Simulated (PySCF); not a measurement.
Job file and geometry (Å, from GFN2-xTB) of an NMR shielding run on `CNC[CH2][GeH2][NH]C`, C₄H₁₄GeN₂, GIAO PBE0/pcSseg-1 NMR shielding, non-relativistic, gas phase in PySCF; density fitting, a coarse starting grid and PySCF grid level 2 are the driver's defaults:

```
$ OMP_NUM_THREADS=1 python probes_run.py task.json out

{"job": {"kind": "nmr", "xc": "PBE0", "basis": "pcSseg-1"}, "charge": 0, "multiplicity": 1}
C     -3.171211    -0.825664    -0.432926
N     -1.900161    -0.474770     0.169410
C     -1.471568     0.883045    -0.116756
C     -0.051401     1.022048     0.400290
Ge     0.872687    -0.669674    -0.072840
N      2.637827    -0.246571    -0.334809
C      3.454742     0.342990     0.709182
H     -3.428429    -1.845211    -0.151909
H     -3.990114    -0.155558    -0.134424
H     -3.068659    -0.779110    -1.517138
H     -1.969829    -0.582188     1.178602
H     -1.472107     0.999448    -1.203801
H     -2.147105     1.645282     0.307713
H     -0.060266     1.159957     1.482619
H      0.442145     1.888510    -0.036447
H      0.477166    -1.233340    -1.402399
H      0.670256    -1.726158     1.000632
H      3.170691    -0.929809    -0.855137
H      3.816670    -0.386414     1.443742
H      4.320746     0.843547     0.269423
H      2.859000     1.086582     1.237542
```

Problem. What does the program print?

Solution. 
```
coarse grid: 72984 points
cycle   1  E = -2346.4077098807  dE = -1.495e-01  |g| = 9.603e-01  |ddm| = 3.973e+00
cycle   2  E = -2346.3539261839  dE =  5.378e-02  |g| = 1.047e+00  |ddm| = 1.258e+00
cycle   3  E = -2346.4990554951  dE = -1.451e-01  |g| = 1.405e-01  |ddm| = 8.207e-01
cycle   4  E = -2346.5026618291  dE = -3.606e-03  |g| = 5.598e-02  |ddm| = 1.470e-01
cycle   5  E = -2346.5032162910  dE = -5.545e-04  |g| = 9.113e-03  |ddm| = 4.819e-02
cycle   6  E = -2346.5032344373  dE = -1.815e-05  |g| = 2.707e-03  |ddm| = 1.082e-02
cycle   7  E = -2346.5032359139  dE = -1.477e-06  |g| = 6.967e-04  |ddm| = 2.429e-03
final grid: 155064 points
cycle   8  E = -2346.5033534851  dE = -4.509e-08  |g| = 8.862e-04  |ddm| = 2.681e-03
cycle   9  E = -2346.5033533372  dE =  1.479e-07  |g| = 1.257e-03  |ddm| = 1.790e-03
cycle  10  E = -2346.5033536486  dE = -3.114e-07  |g| = 8.649e-05  |ddm| = 9.943e-04
cycle  11  E = -2346.5033536504  dE = -1.705e-09  |g| = 2.052e-05  |ddm| = 9.961e-05
cycle  12  E = -2346.5033536504  dE = -7.594e-11  |g| = 3.250e-06  |ddm| = 1.719e-05
converged SCF energy = -2346.5033536504

GIAO shielding tensors (ppm)
atom      isotropic    diamagn.    paramagn.     s11        s22        s33       span
  0 C      147.376     241.276     -93.900    124.708    131.000    186.418     61.710
  1 N      203.179     323.506    -120.327    176.830    206.024    226.684     49.853
  2 C      134.498     248.334    -113.836    111.131    130.849    161.514     50.384
  3 C      167.390     252.885     -85.496    140.147    175.007    187.015     46.868
  4 Ge    1412.457    2757.385   -1344.928   1307.635   1395.051   1534.684    227.050
  5 N      248.372     323.781     -75.409    213.009    239.347    292.761     79.753
  6 C      151.479     241.907     -90.428    127.431    140.718    186.289     58.859
  7 H       28.993      27.628       1.366     24.371     26.610     35.999     11.627
  8 H       29.210      26.433       2.777     24.637     26.608     36.384     11.748
  9 H       29.349      28.617       0.732     24.925     27.910     35.213     10.288
 10 H       31.671      35.341      -3.671     23.789     32.969     38.253     14.464
 11 H       29.290      32.912      -3.622     25.365     29.053     33.451      8.086
 12 H       28.541      30.905      -2.363     24.043     27.028     34.553     10.510
 13 H       30.156      33.195      -3.039     25.755     29.300     35.413      9.657
 14 H       30.493      32.576      -2.082     25.163     29.115     37.202     12.039
 15 H       27.468      31.830      -4.362     19.829     24.634     37.940     18.111
 16 H       26.636      31.463      -4.827     18.729     23.707     37.471     18.742
 17 H       32.453      33.093      -0.640     21.832     31.174     44.353     22.521
 18 H       28.921      27.617       1.303     23.787     26.408     36.568     12.781
 19 H       28.752      26.742       2.010     23.551     26.136     36.567     13.016
 20 H       29.446      29.917      -0.471     24.219     29.246     34.873     10.654
```

Relativistic effects, spin–orbit coupling among them, are left out; they matter for Ge and for the light atoms bonded to it.

Size and cost of the density-fitted run: 213 basis functions, 79 s wall time on 1 thread of an Arm Neoverse N1, shared host; peak memory 0.88 GiB.
